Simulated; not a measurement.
Results of a calculation; reference values are marked as such.
V11+, 12 electrons, occupied as [Ne] 3s2. Level of theory: non-relativistic Kohn-Sham, PBE, spin-unpolarised, spherical densities, point nucleus (a radial shooting solver on a logarithmic mesh with Libxc functionals).

Unscreened Slater integrals over Kohn-Sham orbitals (hartree).

| integral | value |
|---|---|
| F0(3s,3s) | 1.1010 |
| F0(3s,2p) | 1.4463 |
| G1(3s,2p) | 0.13991 |
| F0(3s,2s) | 1.4202 |
| G0(3s,2s) | 0.11090 |
| F0(3s,1s) | 1.6273 |
| G0(3s,1s) | 0.068460 |
| F0(2p,2p) | 3.3667 |
| F2(2p,2p) | 1.5869 |
| F0(2p,2s) | 3.1076 |
| G1(2p,2s) | 1.7997 |
| F0(2p,1s) | 4.6259 |
| G1(2p,1s) | 0.76306 |
| F0(2s,2s) | 2.9395 |
| F0(2s,1s) | 4.1284 |
| G0(2s,1s) | 0.37117 |
| F0(1s,1s) | 14.023 |

Run time: the run behind this took 0.06 s of wall time on one thread of Arm Neoverse N1. The host was shared with other jobs, which can slow a run.
